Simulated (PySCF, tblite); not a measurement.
Isomers of C4H8FO2 (doublet state). Method: GFN2-xTB as coded in tblite; computed harmonic values from a numerical Hessian at the method's own geometry, unscaled. This tight-binding method is rough: wavenumbers can miss measured ones by several per cent, in bad cases by 10 to 20. One conformer each. Open shells enter through the occupations alone, without spin polarisation, and single modes of such species can be off by tens of per cent.

Electronic energies: B3LYP/pcH-1 single points on the GFN2-xTB geometries (PySCF, gas phase).

```
           SMILES  electronic energy, lowest = 0 (kcal/mol)
      CCO[C](F)OC                                       1.9
CO[CH][C@@H](F)OC                                       8.2
[CH2]O[C@H](F)OCC                                       3.3
[CH2]CO[C@H](F)OC                                       7.8
      [CH2]OCCOCF                                      12.7
      COC[C](F)OC                                      12.1
C[CH]O[C@@H](F)OC                                       0.0
      CO[C](CF)OC                                      11.9
```

Question: How do GFN2-xTB zero-point energies change the relative energies?

Answer: 
| SMILES | ZPE (kcal/mol) | of it from modes above 1550 cm⁻¹ | electronic (kcal/mol) | with ZPE, lowest = 0 (kcal/mol) | lowest mode (cm⁻¹) | rings |
| --- | --- | --- | --- | --- | --- | --- |
| C[CH]O[C@@H](F)OC | 72.1 | 33.8 | 0.0 | 0.0 | 46 | 0 |
| CCO[C](F)OC | 72.8 | 34.3 | 1.9 | 2.6 | 44 | 0 |
| [CH2]O[C@H](F)OCC | 72.3 | 34.4 | 3.3 | 3.5 | 33 | 0 |
| [CH2]CO[C@H](F)OC | 71.3 | 33.8 | 7.8 | 7.0 | 34 | 0 |
| CO[CH][C@@H](F)OC | 71.9 | 34.0 | 8.2 | 8.0 | 46 | 0 |
| CO[C](CF)OC | 72.4 | 33.9 | 11.9 | 12.2 | 50 | 0 |
| COC[C](F)OC | 72.9 | 33.9 | 12.1 | 12.9 | 42 | 0 |
| [CH2]OCCOCF | 72.6 | 34.0 | 12.7 | 13.2 | 48 | 0 |

The zero-point energies span 1.6 kcal/mol, from `[CH2]CO[C@H](F)OC` to `COC[C](F)OC`. The order is unchanged.

Question: And how do the electronic energies of GFN2-xTB itself compare?

Answer: `C[CH]O[C@@H](F)OC` 4.4; `CCO[C](F)OC` 0.0; `[CH2]O[C@H](F)OCC` 8.0; `[CH2]CO[C@H](F)OC` 13.6; `CO[CH][C@@H](F)OC` 9.0; `CO[C](CF)OC` 6.6; `COC[C](F)OC` 10.1; `[CH2]OCCOCF` 14.9 kcal/mol, lowest = 0. Against the energies above, taken from the same isomer `C[CH]O[C@@H](F)OC`, the largest difference is 9.7 kcal/mol.

Question: What do entropy and thermal enthalpy add at 298.15 K and 1 bar (rigid rotor, harmonic oscillator, one conformer each)?

Answer: 
```
           SMILES  point group  symmetry number  S (cal/(mol K))  H − H(0) (kcal/mol)  ZPE + H − H(0) − TS (kcal/mol)
C[CH]O[C@@H](F)OC           C1                1             96.1                 6.33                            49.8
      CCO[C](F)OC           C1                1             96.9                 6.31                            50.3
[CH2]O[C@H](F)OCC           C1                1             95.0                 6.18                            50.1
[CH2]CO[C@H](F)OC           C1                1             94.4                 6.22                            49.4
CO[CH][C@@H](F)OC           C1                1             96.5                 6.45                            49.6
      CO[C](CF)OC           C1                1             96.9                 6.41                            50.0
      COC[C](F)OC           C1                1             95.0                 6.21                            50.8
      [CH2]OCCOCF           C1                1             94.0                 6.01                            50.6
```

S holds R ln(2S + 1) for the spin.

Wall time of the runs with 15 atoms in the input: PySCF (8 runs), 46 to 77 s each. They ran on one thread of various Arm Neoverse and Intel Xeon processors. The hosts were shared with other jobs, which can slow a run.
